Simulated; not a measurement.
Someone proposes this structure and relaxes it. C2H8F2Si2 (intended: SMILES C[SiH2][Si@@H](F)CF), torsions set: C1-Si2-Si3-F4 = 120 deg, Si2-Si3-C5-F6 = 60 deg, H7-C1-Si2-Si3 = -120 deg.

```xyz
14

C     -1.2576     1.7946    -0.8256
Si     0.3310     0.8156    -0.8370
Si    -0.0481    -1.2162     0.0058
F      0.3240    -2.3823    -1.1537
C      1.0236    -1.4689     1.5128
F      0.7190    -0.5111     2.4605
H     -1.5174     2.0891    -1.8631
H     -1.1262     2.7043    -0.2045
H     -2.0720     1.1717    -0.4024
H      1.3391     1.5040    -0.0178
H      0.8200     0.6880    -2.2176
H     -1.4643    -1.3317     0.3834
H      0.8374    -2.4783     1.9335
H      2.0913    -1.3788     1.2257
```
Charge 0, spin multiplicity 1.

The numbers are results of PBE0/def2-TZVP, restricted, not measurements.

After 32 energy evaluations the energy has fallen by 0.394 eV and the intended bonds are there. The end point (C1): minimum. The set torsions now read 175, 54, 179°.

Final geometry:
Distances (Å): C1–Si2 1.876, C1–H7 1.092, C1–H8 1.092, C1–H9 1.092, Si2–Si3 2.349, Si2–H10 1.491, Si2–H11 1.490, Si3–F4 1.611, Si3–C5 1.897, Si3–H12 1.489, C5–F6 1.396, C5–H13 1.095, C5–H14 1.095; angles (°): Si2–C1–H7 110.5, Si2–C1–H8 110.6, Si2–C1–H9 110.9, H7–C1–H8 108.5, H7–C1–H9 108.2, H8–C1–H9 108.1, C1–Si2–Si3 111.1, C1–Si2–H10 110.7, C1–Si2–H11 110.9, Si3–Si2–H10 108.2, Si3–Si2–H11 108.2, H10–Si2–H11 107.7, Si2–Si3–F4 110.9, Si2–Si3–C5 111.6, Si2–Si3–H12 112.0, F4–Si3–C5 106.2, F4–Si3–H12 107.3, C5–Si3–H12 108.6, Si3–C5–F6 108.1, Si3–C5–H13 112.4, Si3–C5–H14 111.9, F6–C5–H13 108.1, F6–C5–H14 108.3, H13–C5–H14 108.0.

On the way the run lingered on a plateau 0.101 eV above its end. Bonds are judged by distance (1.2 times the sum of covalent radii, 1.32 for bridging hydrogen, 1.5 where pieces are held stiffly; atoms across a flat four-ring of two O, N, S or halogen bridges, and doubly bridged s-block atoms, are not joined).
